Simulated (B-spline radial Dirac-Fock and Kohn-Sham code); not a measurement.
Lr⁺: N5-O23O23 lines in intermediate coupling

System: the Lr⁺ ion, [Rn] 5f13 7s2 7p1 (not the ground configuration).

The computed values come from a radial B-spline solver: Dirac-Fock energy differences between relaxed states, corrected for Breit and QED terms. The two-hole levels come from diagonalising the Coulomb interaction among the jj configurations; intensities are independent-particle Coulomb rates. Kinetic energies are from the vacuum level. Correlation energy is missing from these numbers. Open outer shells are spectators and are not coupled to the holes.

```
kinetic energy (eV)  J  leading jj holes (weight)  leading LS term (weight)
              209.1  0                O2O2 (1.00)                ³P0 (0.64)
              327.9  2                O2O3 (1.00)                ¹D2 (0.68)
              331.2  1                O2O3 (1.00)                ³P1 (1.00)
              440.6  0                O3O3 (1.00)                ¹S0 (0.64)
              447.2  2                O3O3 (1.00)                ³P2 (0.68)
```

The intensity is shared as follows: 327.9 eV 68.0 %, 447.2 eV 18.4 %, 209.1 eV 8.3 %, 331.2 eV 3.1 %, 440.6 eV 2.2 %.

The strongest line, by its leading LS label ¹D2, lies at 327.9 eV. The mean weight of the leading component is 1.00 in jj and 0.73 in LS coupling, so jj labels describe these levels better.
